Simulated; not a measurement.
`CC(C)[O][InH][F]` + `F[SiH](Cl)Cl` → `[F][InH][Cl]` + `CC(C)O[SiH](F)Cl`  (redistribution)

Isolated molecules relaxed with PBE0-D4/def2-TZVP; ΔE leaves out vibrations. CCSD(T)/CBS is the MP2 limit (def2-TZVPP, def2-QZVPP) plus CCSD(T) − MP2 in def2-TZVPP, frozen cores. Functionals use def2-TZVPP. B3LYP here is the variant with VWN-RPA as its local correlation; programs differ in this. def2 core potentials past Kr. For In outer-core shells are correlated without core-valence functions, which leaves a few kJ/mol of doubt a bond. One conformer a species, not always the lowest.

`CC(C)[O][InH][F]`:

```xyz
14

C     0.274   -0.925   -1.221
C     0.843    0.029   -0.187
C     0.798   -0.562    1.211
O     0.209    1.287   -0.238
In   -1.703    1.547    0.139
F    -2.000    3.457   -0.095
H     0.302   -0.469   -2.213
H     0.837   -1.861   -1.256
H    -0.767   -1.177   -0.982
H     1.894    0.223   -0.442
H     1.381   -1.483    1.276
H     1.195    0.150    1.937
H    -0.235   -0.807    1.492
H    -3.027    0.591    0.579
```

`F[SiH](Cl)Cl`:

```xyz
5

F     1.232    0.379   -0.980
Si    0.054    0.095    0.035
Cl    0.348   -1.732    0.856
Cl   -1.692    0.128   -0.987
H     0.057    1.129    1.076
```

`[F][InH][Cl]`:

Z-matrix (Å, degrees):
```
In
F 1 1.939
Cl 1 2.305 2 109.3
H 1 1.688 2 121.8 3 -180.0
```

`CC(C)O[SiH](F)Cl`:

Cartesian coordinates in Å:
```
C 1.372 -0.419 0.691
C -0.041 -0.495 0.155
C -1.009 -1.115 1.135
O -0.514 0.824 -0.142
Si -0.343 1.688 -1.485
F 1.156 2.177 -1.683
Cl -0.788 0.571 -3.137
H 1.397 0.178 1.606
H 1.743 -1.420 0.921
H 2.046 0.037 -0.037
H -0.048 -1.079 -0.774
H -0.704 -2.135 1.377
H -2.016 -1.144 0.716
H -1.036 -0.532 2.059
H -1.215 2.864 -1.402
```

| level | ΔE (kcal/mol) | difference from CCSD(T)/CBS |
| --- | --- | --- |
| PBE-D4 | -24.2 | 1.5 |
| r2SCAN-D4 | -26.5 | -0.8 |
| ωB97X-V | -27.7 | -2.0 |
| ωB97M-V | -27.8 | -2.1 |
| B2PLYP | -27.4 | -1.7 |
| PBE | -24.2 | 1.5 |
| r2SCAN | -26.4 | -0.7 |
| PBE0 | -27.0 | -1.3 |
| B3LYP | -28.1 | -2.4 |
| HF/def2-TZVPP | -35.1 | -9.4 |
| CCSD/def2-TZVPP | -28.0 | -2.3 |
| CCSD(T)/def2-TZVPP | -26.7 | -1.0 |
| MP2/def2-QZVPP | -25.4 | 0.3 |
| HF/CBS(def2) | -35.1 | -9.4 |
| MP2/CBS(def2) | -25.0 | 0.7 |
| CCSD/CBS(def2) | -27.1 | -1.4 |
| CCSD(T)/CBS | -25.7 | 0 |

Largest T1 diagnostic among the species: 0.016.

In def2-TZVPP, CCSD(T) changes the Hartree–Fock value by +8.4 kcal/mol (the triples alone add +1.4 kcal/mol) and MP2 changes it by +9.1 kcal/mol. From PBE to PBE0 (25 % exact exchange), in def2-TZVPP and without D4, ΔE moves by −2.8 kcal/mol.

CCSD(T)/CBS has its own doubt, a few kJ/mol and more with outer-core shells, so smaller differences from it don't rank the levels.

Wall times of runs on species here (4 to 15 atoms): PBE-D4/def2-TZVPP single point (4 runs), 0.9 to 7 s each on 2 threads, plus one NVIDIA H100 GPU for 2 of the runs; r2SCAN-D4/def2-TZVPP single point (4 runs), 1.7 to 11 s each on 2 threads, plus one NVIDIA H100 GPU for 2 of the runs; wB97X-V/def2-TZVPP single point (4 runs), 2.3 to 9 s each on 2 threads, plus one NVIDIA H100 GPU for 2 of the runs; wB97M-V/def2-TZVPP single point (4 runs), 3.3 to 11 s each on 2 threads, plus one NVIDIA H100 GPU for 2 of the runs; CCSD(T)/def2-TZVPP single point (4 runs), 5.5 to 21 s each on 2 threads, plus one NVIDIA H100 GPU for 2 of the runs; PBE0-D4/def2-TZVP relaxation (4 runs), 4.7 s to 2.4 min each on 2 threads, plus one NVIDIA H100 GPU for 2 of the runs. The processor was AMD EPYC 7R13 (where recorded). Some hosts and some GPUs were shared, and the program was a development build.
